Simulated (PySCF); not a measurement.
Polarisability of `ClC1=C[CH+]CCC1`

Compound: C6H8Cl (charge +1).
SMILES with atom numbers: `[Cl:1][C:2]1=[CH:3][CH+:4][CH2:5][CH2:6][CH2:7]1` (hydrogens: H8 on C3; H9 on C4; H10, H11 on C5; H12, H13 on C6; H14, H15 on C7)

Cartesian coordinates in Å at the GFN2-xTB level; atoms count from 1:
```
atom  x, y, z in Å
Cl1    1.3079    2.7275   -0.8793
C2     0.6992    1.2539   -0.4022
C3     1.5367    0.3137    0.2111
C4     1.0720   -0.9383    0.5105
C5    -0.3306   -1.3238    0.3635
C6    -1.2585   -0.1150    0.2733
C7    -0.7041    0.9150   -0.7128
H8     2.5724    0.5663    0.3848
H9     1.7721   -1.6916    0.8487
H10   -0.3957   -1.9414   -0.5465
H11   -0.6287   -1.9931    1.1751
H12   -2.2563   -0.4214   -0.0367
H13   -1.3413    0.3432    1.2603
H14   -1.3283    1.8097   -0.7389
H15   -0.7212    0.5034   -1.7329
```

Level: PBE0/def2-SVPD (PySCF), static field, nuclei fixed, core orbitals frozen in the response. The polarisability tensor in these axes (au):

```
x    74.45   9.41   1.04
y     9.41 105.22 -18.67
z     1.04 -18.67  60.57
```

Task: Diagonalise the tensor; give its mean and Δα, where Δα² is half the sum of the squared differences of the eigenvalues.

Result: Principal values 52.93, 73.47 and 113.84 au; mean 80.08 au = 11.87 Å³ = 13.20 × 10⁻⁴⁰ C²·m²/J; Δα = 53.67 au (67 % of the mean).

Task: Form Σ f/ω² (atomic units) for the 8 lowest TDDFT singlets, given as eV and f, and set it beside the mean polarisability, which is this sum over all singlets: 3.98, 0.0002; 4.21, 0.1710; 4.55, 0.0011; 4.94, 0.0187; 5.32, 0.1895; 6.50, 0.0407; 6.65, 0.0234; 7.12, 0.0075.

Result: They add up to 13.93 au, 17.4 % of the 80.08 au; the largest single term is 7.15 au, from the state at 4.21 eV. Terms in order: 0.01, 7.15, 0.04, 0.57, 4.95, 0.71, 0.39, 0.11 au. Higher excitations give the rest. The strengths listed sum to 0.452.

Task: Along which axes do the principal values lie, and how far do the nuclei extend along each?

Result: Largest value along (0.21, 0.92, -0.32), where the nuclei span 5.43 Å; middle along (0.96, -0.13, 0.26), 4.60 Å; least along (-0.20, 0.36, 0.91), 2.79 Å. The response follows the extents in order.

Task: What depolarisation ratio follows for Rayleigh scattering of linearly polarised light, taking the static tensor?

Result: ρ = 3Δα²/(45ᾱ² + 4Δα²) = 8642.7/(288581 + 11523.6) = 0.0288.

Task: Give the eigenvalues of the traceless quadrupole moment Θ = ½Σq(3rr − r²1), origin at the centre of nuclear charge.

Result: -12.55, 0.15, 12.40 D·Å. The values depend on the origin, since the species is charged. The electronic extent ⟨r²⟩ about the same centre is 939 bohr², a root-mean-square distance of 2.09 Å for the 60 electrons.

One conformer (not necessarily the lowest) at the GFN2-xTB geometry, without solvent, vibrations or thermal averaging.

The TDDFT PBE0/def2-SVPD run behind this (15 atoms in its input) took 49 s on one thread of Arm Neoverse N1, with a peak memory of 0.86 GiB. The host was shared with other jobs, which can slow a run.
